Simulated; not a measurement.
# Counterpoise correction, worked out

The pair of Cl⁻ (SMILES [Cl-], atom 1) and CH3NO (SMILES NC=O, atoms 2–7), both closed shells, in one local arrangement (a lower one may exist), relaxed at PBE0-D4/def2-TZVPD:

```
7
angstrom
Cl 0.3886 -2.9766 -0.0277
N 0.1007 0.0546 0.4986
C -0.2206 0.9229 -0.4545
O -0.3538 2.1342 -0.3260
H 0.2547 0.4074 1.4289
H 0.1962 -0.9683 0.3129
H -0.3658 0.4259 -1.4320
```

Basis: def2-TZVPPD; cores frozen in the correlated methods.

MP2 total energies in eV:

| system | geometry | basis functions | energy |
| --- | --- | --- | --- |
| pair | pair | all | -17127.40891 |
| Cl⁻ | as in the pair | all (partner as ghosts) | -12510.98215 |
| CH3NO | as in the pair | all (partner as ghosts) | -4615.42211 |
| Cl⁻ | as in the pair | its own | -12510.93813 |
| CH3NO | as in the pair | its own | -4615.41656 |
| Cl⁻ | free (PBE0-D4 minimum) | its own | -12510.93813 |
| CH3NO | free (PBE0-D4 minimum) | its own | -4615.47759 |

Q: Work out the interaction energy with and without the counterpoise correction, the superposition error, and the binding energy from the relaxed fragments.

A: Without correction: -17127.40891 − (-12510.93813) − (-4615.41656) = -1.05422 eV.
With correction (each fragment in the whole basis): -17127.40891 − (-12510.98215) − (-4615.42211) = -1.00465 eV = -23.17 kcal/mol.
The superposition error is the difference, 0.04957 eV, 5 % of the uncorrected value: each fragment borrows its partner's functions.
Deformation from the free shapes: 0.00000 eV for Cl⁻ and 0.06103 eV for CH3NO.
Binding energy from relaxed fragments: -1.00465 + 0.00000 + 0.06103 = -0.94362 eV = -21.76 kcal/mol (electronic, without zero-point energy; negative means bound). For comparison, the corrected interaction energy by CCSD(T) at an estimated basis limit (MP2 extrapolated from triple and quadruple zeta, plus CCSD(T) − MP2 in triple zeta) is -1.034 eV.

No T1 diagnostic of these runs exceeds 0.018.

For scale, one of the runs: CCSD(T)/def2-TZVPPD, 216 basis functions, launched by `dft run in.yaml --threads 4 --pin off --events-out ev --progress --plain --max-ram 9574MiB`. The run took 54 s on 4 CPU threads of an Arm Neoverse V1 (shared host), with 3.3 GiB of host memory at its peak.
